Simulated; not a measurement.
Reactions of C₇H₁₄O, SMILES `CCCC(=O)CCC`.

Gas-phase electronic energies from the program, PBE0-D4/def2-TZVP geometries. CBS: MP2 limit from def2 TZ/QZ plus the TZ coupled-cluster correction, frozen cores. This one scheme is used for every species, atoms too. For atomizations the MP2-based limit and the directly extrapolated one differ by several kJ/mol either way, and by 10 to 25 for some Ge, Se and Sn compounds, so smaller differences from it don't rank the levels. Functionals use def2-TZVPP. Open shells (•) are unrestricted, without spin–orbit coupling. Spin–orbit coupling would lower the free atoms: a little for C, O. For As, Mg outer-core shells are correlated without core-valence functions, so the limit isn't a true one: a few kJ/mol of doubt a bond, and 10 to 20 or more in all where bonds break to atoms. Scalar relativity is left out up to krypton. One conformer a species, not always the lowest.

```
                                                      reaction  MP2/CBS(def2) (kJ/mol)  ωB97M-V (kJ/mol)  HF/CBS(def2) (kJ/mol)  r2SCAN-D4 (kJ/mol)
                         `CCCC(=O)CCC` + H₂ → `CCCC=O` + `CCC`                     -24               -31                    -60                 -29
               `CCCC(=O)CCC` + `C=COC` → `C=COCCCC` + `CCCC=O`                      19                18                     15                  20
      `CCCC(=O)CCC` + `[OH][AlH2]` → `CCC[O][AlH2]` + `CCCC=O`                      85                73                     56                  73
                     `CCCC(=O)CCC` + NH₃ → `CCCC(N)=O` + `CCC`                     -38               -45                    -57                 -53
       `CCCC(=O)CCC` + `[SiH3]SS` → `CCSS[SiH3]` + `CCCC(C)=O`                     -14                -8                      1                 -11
`CCCC(=O)CCC` + `C[S][Mg][OH]` → `C[O][Mg][S]C` + `CCCC(=O)CC`                      68                59                     46                  57
             `CCCC(=O)CCC` + `[AsH3]` → `CCC[AsH2]` + `CCCC=O`                      15                23                     18                  23
                             `CCCC(=O)CCC` → 7 C• + 14 H• + O•                    9132              9047                   6766                9049
 `CCCC(=O)CCC` + `CCCC(C)(C)C` → `CCCCCC(C)(C)C` + `CCCC(C)=O`                       5                 5                     12                   7
                       `CCCC(=O)CCC` + H₂ → `CCCC(=O)CC` + CH₄                     -61               -67                    -83                 -67
```

(1) Give the CCSD(T)/CBS values in the same order. (Best estimate.)

Largest T1 diagnostic: 0.013, for `CCCC(N)=O`.

Answers

(1) The program gave: -30, 17, 77, -37, -9, 62, 19, 9017, 5, -65 kJ/mol.

Wall-clock times of runs on species here (2 to 29 atoms): PBE0-D4/def2-TZVPP single point (21 runs), 0.05 to 14 s each on 2 to 5 threads, plus one NVIDIA H100 GPU for 7 of the runs; B97M-V/def2-TZVPP single point (19 runs), 0.15 to 25 s each on 2 to 5 threads, plus one NVIDIA H100 GPU for 5 of the runs; PBE0-D4/def2-TZVP relaxation (21 runs), 0.15 to 96 s each on 2 to 5 threads, plus one NVIDIA H100 GPU for 7 of the runs; PBE0-D4/def2-TZVP vibrational analysis (15 runs), 0.15 s to 9.5 min each on 2 to 4 threads, plus one NVIDIA H100 GPU for one of the runs. They ran on various AMD EPYC, Arm Neoverse and Intel Xeon processors (where recorded). Some hosts and some GPUs were shared with other jobs. The program was a development build.
